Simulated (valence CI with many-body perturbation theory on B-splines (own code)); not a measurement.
Fl XXXIV: key properties

Calculated by valence CI with perturbative core correlation (CI+MBPT): three valence electrons over a frozen Dirac-Fock core [Xe] 4f14 5d10, radial functions for each j: 7 s, 7 p, 7 d, 7 f, 4 g, 2 h, with the one-electron correlation potential Σ1 (screened to all orders), the two-electron term Σ2, the three-electron term Σ3, Breit, model QED; selected single and double excitations, second order for the rest, scaled by the run's own slope (own B-spline code, finite nucleus).

The last digits are not significant, and no measured levels were compared; by estimate large intervals hold to a few tenths of a per cent, small ones and those within an open d or f shell to about a per cent. Excitations out of the core, of the other parity, are not computed and may begin above about 169 eV (a cautious bound); beyond it only levels of the ground parity were kept, without lifetimes. The start configuration was taken from a lighter ion of the sequence.

Levels are named by their leading jj configuration (3d3/2^4 stands for four electrons in 3d with j = 3/2), which in mixed levels can hold well under half, so a name can repeat and another be missing.

Rates and lifetimes use the calculated energies. Strong lines usually hold to 10 to 20 %, long lifetimes can be off by a factor of two.

(1) What is the ground level?

(2) How well does LS coupling describe the low levels?

(3) Name the longest-lived excited levels whose lifetime is computed, and their main decay.

(4) Where does the other parity begin?

(5) What is the ionisation energy?

## Answers

(1) (5f5/2^3) J=9/2, composition 60 % 5f3 4I° + 32 % 5f3 2H° + 6 % 5f3 2G°, g = 0.814.

(2) Among the lowest 20 levels the leading LS term, summed over configurations, holds 51 % on average. For single configurations the figures are 51 % in LS and 95 % in jj coupling. Terms mix most in the J = 9/2 level at 10.95 eV, where the leading one holds 35 %.

(3) (5f5/2^3) J=5/2 at 5.79 eV lives 203 ms, mostly by M1 to (5f5/2^3) J=3/2; (5f5/2^2 5f7/2) J=15/2 at 14.05 eV lives 41.1 ms, mostly by M1 to (5f5/2^2 5f7/2) J=13/2; (5f5/2^2 5f7/2) J=13/2 at 12.28 eV lives 3.64 ms, mostly by M1 to (5f5/2^2 5f7/2) J=11/2. The lifetime of (5f5/2^3) J=3/2 is too uncertain to give, and may be longer.

(4) At (5f5/2^2 6s) J=7/2, 21.07 eV.

(5) 973.66 eV.

Timing: the calculation behind this took 83 s (wall time) on one thread of Intel Xeon at 2.3 GHz. The host was shared with other jobs, which can slow a run.
